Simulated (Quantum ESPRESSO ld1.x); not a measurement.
Values are calculated unless marked as measured or tabulated.
All-electron atom: At2+ in [Hg] 6p2 7p1 (not the ground configuration).

Code: ld1.x of Quantum ESPRESSO 7.5. Model: scalar-relativistic Kohn-Sham, LDA (Slater exchange, Perdew-Zunger correlation), spin-polarised, spherical densities, point nucleus; open shells are filled with parallel spins first.

Energy parts (eV):
total: -621897.7
kinetic: 710798.5
electron-nucleus: -1557046.5
Hartree: 235192.3
exchange-correlation: -10841.9

Orbitals (lengths in bohr, moments of r in powers of bohr; r(90%) holds 90 % of the orbital's charge):
| orbital | occ. | eigenvalue (eV) | <r> | r(90%) | <r^2> | <r^4> |
|---|---|---|---|---|---|---|
| 1s up | 1 | -95895.7 | 0.01529 | 0.0281 | 0.0003251 | 2.952e-07 |
| 1s down | 1 | -95895.6 | 0.01529 | 0.0281 | 0.0003251 | 2.952e-07 |
| 2s up | 1 | -17406.2 | 0.06431 | 0.100 | 0.004911 | 0.00004197 |
| 2s down | 1 | -17406.2 | 0.06431 | 0.100 | 0.004911 | 0.00004197 |
| 2p up | 3 | -14808.5 | 0.05884 | 0.0961 | 0.004238 | 0.00003572 |
| 2p down | 3 | -14808.5 | 0.05884 | 0.0961 | 0.004238 | 0.00003572 |
| 3s up | 1 | -4265.09 | 0.1660 | 0.244 | 0.03153 | 0.001497 |
| 3s down | 1 | -4265.05 | 0.1660 | 0.244 | 0.03153 | 0.001497 |
| 3p up | 3 | -3528.47 | 0.1686 | 0.252 | 0.03297 | 0.001701 |
| 3p down | 3 | -3528.43 | 0.1686 | 0.252 | 0.03297 | 0.001701 |
| 3d up | 5 | -2811.69 | 0.1529 | 0.237 | 0.02733 | 0.001305 |
| 3d down | 5 | -2811.65 | 0.1529 | 0.237 | 0.02733 | 0.001305 |
| 4s up | 1 | -1022.45 | 0.3634 | 0.520 | 0.1490 | 0.03191 |
| 4s down | 1 | -1022.39 | 0.3634 | 0.520 | 0.1490 | 0.03191 |
| 4p up | 3 | -781.240 | 0.3887 | 0.562 | 0.1716 | 0.04324 |
| 4p down | 3 | -781.179 | 0.3887 | 0.562 | 0.1716 | 0.04324 |
| 4d up | 5 | -513.005 | 0.4066 | 0.604 | 0.1906 | 0.05670 |
| 4d down | 5 | -512.938 | 0.4066 | 0.604 | 0.1906 | 0.05669 |
| 4f up | 7 | -219.333 | 0.4177 | 0.657 | 0.2071 | 0.08086 |
| 4f down | 7 | -219.260 | 0.4177 | 0.657 | 0.2071 | 0.08080 |
| 5s up | 1 | -211.115 | 0.7876 | 1.12 | 0.6942 | 0.6863 |
| 5s down | 1 | -210.963 | 0.7875 | 1.12 | 0.6939 | 0.6853 |
| 5p up | 3 | -141.248 | 0.8942 | 1.28 | 0.8999 | 1.184 |
| 5p down | 3 | -141.073 | 0.8935 | 1.28 | 0.8981 | 1.178 |
| 5d up | 5 | -63.9480 | 1.118 | 1.66 | 1.431 | 3.267 |
| 5d down | 5 | -63.5893 | 1.112 | 1.65 | 1.415 | 3.178 |
| 6s up | 1 | -42.4531 | 1.856 | 2.64 | 3.843 | 21.29 |
| 6s down | 1 | -41.1525 | 1.844 | 2.63 | 3.800 | 20.87 |
| 6p up | 2 | -27.6513 | 2.277 | 3.27 | 5.808 | 49.67 |
| 6p down | 0 | -26.1379 | 2.274 | 3.28 | 5.804 | 49.89 |
| 7p up | 1 | -10.2160 | 5.064 | 7.08 | 28.42 | 1106 |
| 7p down | 0 | -9.1922 | 5.235 | 7.37 | 30.44 | 1286 |

The highest occupied level is 7p up at -10.216 eV. The configuration is held as typed, so some empty levels lie below it. The density falls to 0.001 e/bohr^3 at r = 4.96 bohr. Summed over all electrons, <r^2> = 75.40 bohr^2, which gives a Langevin (diamagnetic) susceptibility term of -59.7 x 10^-6 cm^3/mol. Spin moment in Bohr magnetons: 3.

Cost: the run behind this took 0.98 s on one thread (processor not recorded).
